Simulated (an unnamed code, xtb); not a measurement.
One start relaxed at several levels (xtb for GFN2-xTB, else the unnamed code in def2-TZVP; the unnamed code runs unrestricted): [Ti(OH)4]+, ligands placed rigidly round Ti1: tetrahedral.

```xyz
9

Ti     0.0410     0.0246    -0.0869
O      0.5735     1.1534     1.1013
H      0.3877     1.4861     1.9810
O     -0.2229     0.8454    -1.5833
H     -1.0098     1.2934    -1.9079
O     -1.4453    -0.7146     0.4396
H     -1.6940    -1.6229     0.2409
O      1.2542    -1.2036    -0.3050
H      2.1156    -1.2619     0.1201
```
Charge +1, spin multiplicity 2.

Bonds are judged by distance (1.2 times the sum of covalent radii, 1.32 for bridging hydrogen, 1.5 where pieces are held stiffly; atoms across a flat four-ring of two O, N, S or halogen bridges, and doubly bridged s-block atoms, are not joined).

The multiplicity alone is fixed; the levels may sit in different spatial states.

```tsv
level	first stationary point	lowering from it (kcal/mol)	final structure	point group	O–Ti bonds (Å)	O–H bonds (Å)	lowest mode (cm⁻¹)	rough cost (core-s, shared machine)
GFN2-xTB	minimum	0.0	same bonds, tetrahedral	Td	1.719	0.965	129	-
PBE	minimum	0.0	same bonds, four-coordinate with largest angles of 118° and 113°	Cs	1.749 to 1.890	0.974 to 0.983	73	1000
PBE0	minimum	0.0	same bonds, four-coordinate with largest angles of 118° and 114°	Cs	1.722 to 1.880	0.962 to 0.971	116	1000
```

The multiplicity was held at 2; other spin states were not compared, and one may lie lower.
GFN2-xTB: This xTB method has no spin polarisation; the multiplicity only sets the occupations.
PBE: Another start of this set ends 1.36 kcal/mol lower at this level (four-coordinate with largest angles of 119° and 116°; that end against this one: another conformation or arrangement; C2).
PBE: At the end point <S²> = 0.76.
PBE0: Another start of this set ends 1.78 kcal/mol lower at this level (four-coordinate with largest angles of 119° and 116°; that end against this one: sorted bond angles differing by up to 15°; C2).
PBE0: At the end point <S²> = 0.78.
